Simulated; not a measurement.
Results of a calculation; reference values are marked as such.
Species: Ir+. Configuration: [Xe] 4f14 5d7 6s1. Code: a radial shooting solver on a logarithmic mesh with Libxc functionals. Model: Dirac Kohn-Sham, PBEsol, spin-unpolarised, spherical densities, finite nucleus; open shells fill j = l - 1/2 first; Fermi nuclear charge, rms radius 5.4032 fm.

Normalised radial functions P(r) = r R(r) (large component), r in bohr:

```
   r/bohr * 4f7/2, o 5d3/2, + 6p1/2 (the largest magnitude, 1.36, reaches the edge; | marks zero, & curves that meet)
0.0006515                             &
  0.00089                             &
 0.001216                             &
 0.001661                             &
 0.002269                             &
   0.0031                             &
 0.004235                             &
 0.005786                             &
 0.007905                             &
   0.0108                             &+
  0.01475                             &+
  0.02032                             &+
  0.02776                             *o+
  0.03792                             * &
   0.0518                             |& o
  0.07077                             + * o
  0.09669                           + |   *o
   0.1321                           + |    o  *
   0.1805                            +|o            *
   0.2465                         o   | +                  *
   0.3368                     o       |  +                       *
   0.4601                       o     |+                         *
   0.6286                          +  |  o                  *
   0.8588                        +    |           o *
    1.173                           + |      *         o
    1.603                             | *  +          o
     2.19                             |*        +o
    2.991                             *     o     +
    4.087                             * o      +
    5.583                             *o   +
    7.627                             & +
    10.42                             &
```

4f7/2: eigenvalue -68.679 eV, 0 radial nodes, <r> = 0.539 bohr, 90 % of the charge inside 0.876 bohr. 5d3/2: eigenvalue -15.983 eV, 2 radial nodes at r = 0.197, 0.579 bohr, <r> = 1.64 bohr, 90 % of the charge inside 2.55 bohr. 6p1/2 (empty): eigenvalue -7.897 eV, 4 radial nodes at r = 0.0693, 0.205, 0.497, 1.29 bohr, <r> = 3.39 bohr, 90 % of the charge inside 5.05 bohr.

The run behind this took 0.2 s (wall time) on one thread (processor not recorded).
